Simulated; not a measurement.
The nobelium ion No52+, 50 electrons, occupied as [Kr] 4d10 4f4. Method: Dirac Kohn-Sham, exchange-only PBE, spin-unpolarised, spherical densities, finite nucleus; open shells fill j = l - 1/2 first; Fermi nuclear charge, rms radius 5.9 fm (estimated from 0.836 A^(1/3) + 0.57 fm); computed with a radial shooting solver on a logarithmic mesh with Libxc functionals.

Radial electron density D(r) = 4 pi r^2 rho(r):

| r (bohr) | D(r) (e/bohr) |
|---|---|
| 0.0008982 | 36.19 |
| 0.001013 | 41.63 |
| 0.001142 | 47.73 |
| 0.001277 | 54.04 |
| 0.00144 | 61.48 |
| 0.001624 | 69.63 |
| 0.001831 | 78.47 |
| 0.002064 | 87.92 |
| 0.002327 | 97.91 |
| 0.002624 | 108.3 |
| 0.002958 | 118.8 |
| 0.003336 | 129.2 |
| 0.003761 | 139.2 |
| 0.00424 | 148.4 |
| 0.004781 | 156.4 |
| 0.00539 | 162.8 |
| 0.006078 | 167.1 |
| 0.006853 | 169.1 |
| 0.007726 | 168.7 |
| 0.008642 | 166.3 |
| 0.009744 | 161.9 |
| 0.01099 | 156.4 |
| 0.01239 | 150.9 |
| 0.01397 | 146.8 |
| 0.01575 | 145.4 |
| 0.01775 | 147.8 |
| 0.02002 | 154.5 |
| 0.02257 | 165.0 |
| 0.02545 | 177.8 |
| 0.02869 | 190.2 |
| 0.03235 | 199.2 |
| 0.03648 | 202.2 |
| 0.04113 | 198.1 |
| 0.04637 | 188.1 |
| 0.05228 | 176.1 |
| 0.05848 | 167.5 |
| 0.06593 | 165.5 |
| 0.07434 | 172.1 |
| 0.08382 | 184.0 |
| 0.0945 | 193.7 |
| 0.1066 | 192.9 |
| 0.1201 | 177.4 |
| 0.1355 | 150.4 |
| 0.1527 | 122.2 |
| 0.1722 | 103.5 |
| 0.1942 | 99.57 |
| 0.2189 | 105.7 |
| 0.2468 | 110.7 |
| 0.2783 | 104.8 |
| 0.3138 | 85.85 |
| 0.3538 | 59.55 |
| 0.3957 | 35.97 |
| 0.4461 | 17.39 |
| 0.503 | 6.820 |
| 0.5672 | 2.128 |
| 0.6395 | 0.5154 |
| 0.721 | 0.09414 |
| 0.8129 | 0.01257 |
| 0.9166 | 0.001186 |

D(r) has 4 maxima, at r = 0.00713, 0.0362, 0.0999, 0.249 bohr, and minima at 0.0156, 0.0639, 0.190 bohr, inside which lie 2.15, 10.82, 29.94 electrons.

The run behind this needed 0.11 s of wall time on one thread (processor not recorded).
